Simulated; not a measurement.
Task: Es, 99 electrons, occupied as [Rn] 5f11 6d1 7s1 (not the ground configuration). All-electron calculation, Dirac Kohn-Sham, LDA (Slater exchange, Perdew-Wang correlation), spin-unpolarised, spherical densities, finite nucleus; open shells fill j = l - 1/2 first; Fermi nuclear charge, rms radius 5.85 fm (estimated from 0.836 A^(1/3) + 0.57 fm). Program: a radial shooting solver on a logarithmic mesh with Libxc functionals. Some entries of the table are withheld. Estimate them.

| orbital | occ. | eigenvalue (hartree) | <r> (bohr) | r(max) (bohr) |
|---|---|---|---|---|
| 1s1/2 | 2 | -5089.313 | 0.01221 | 0.007073 |
| 2s1/2 | 2 | -978.0679 | 0.05035 | 0.04328 |
| 2p1/2 | 2 | -947.2423 | 0.04026 | 0.03014 |
| 2p3/2 | 4 | -743.5341 | 0.05149 | 0.04003 |
| 3s1/2 | 2 | -252.4888 | 0.1316 | (1) |
| 3p1/2 | 2 | -238.0317 | 0.1229 | (2) |
| 3p3/2 | 4 | -190.2049 | 0.1430 | (3) |
| 3d3/2 | 4 | -167.2545 | 0.1227 | 0.1011 |
| 3d5/2 | 6 | -157.9849 | 0.1285 | 0.1062 |
| 4s1/2 | 2 | -66.89519 | 0.2841 | 0.2721 |
| 4p1/2 | 2 | -60.16307 | 0.2809 | 0.2671 |
| 4p3/2 | 4 | -47.23037 | 0.3196 | 0.3041 |
| 4d3/2 | 4 | -36.53179 | 0.3134 | 0.2907 |
| 4d5/2 | 6 | -34.22203 | 0.3245 | 0.3010 |
| 4f5/2 | 6 | -20.11005 | 0.3076 | 0.2513 |
| 4f7/2 | 8 | -19.47251 | 0.3130 | 0.2557 |
| 5s1/2 | 2 | -15.27703 | 0.5783 | 0.5542 |
| 5p1/2 | 2 | -12.50098 | 0.5958 | 0.5654 |
| 5p3/2 | 4 | -9.16114 | 0.6774 | 0.6396 |
| 5d3/2 | 4 | -5.08496 | (4) | 0.6783 |
| 5d5/2 | 6 | -4.59005 | (5) | 0.7018 |
| 6s1/2 | 2 | -2.10666 | 1.281 | 1.165 |
| 6p1/2 | 2 | -1.28693 | 1.433 | 1.263 |
| 6p3/2 | 4 | -0.78214 | 1.727 | 1.487 |
| 5f5/2 | 6 | -0.18585 | 1.147 | (6) |
| 7s1/2 | 1 | -0.15270 | 3.906 | (7) |
| 5f7/2 | 5 | -0.12061 | 1.204 | (8) |
| 6d3/2 | 1 | -0.03657 | 3.838 | 2.332 |
| 6d5/2 | 0 | -0.02335 | 4.501 | 2.619 |

Result: 
(1) 3s1/2 r(max) (bohr): 0.1227
(2) 3p1/2 r(max) (bohr): 0.1129
(3) 3p3/2 r(max) (bohr): 0.1324
(4) 5d3/2 <r> (bohr): 0.7425
(5) 5d5/2 <r> (bohr): 0.7707
(6) 5f5/2 r(max) (bohr): 0.8407
(7) 7s1/2 r(max) (bohr): 3.235
(8) 5f7/2 r(max) (bohr): 0.8591

Cost: the run behind this took 0.23 s on one thread (processor not recorded).
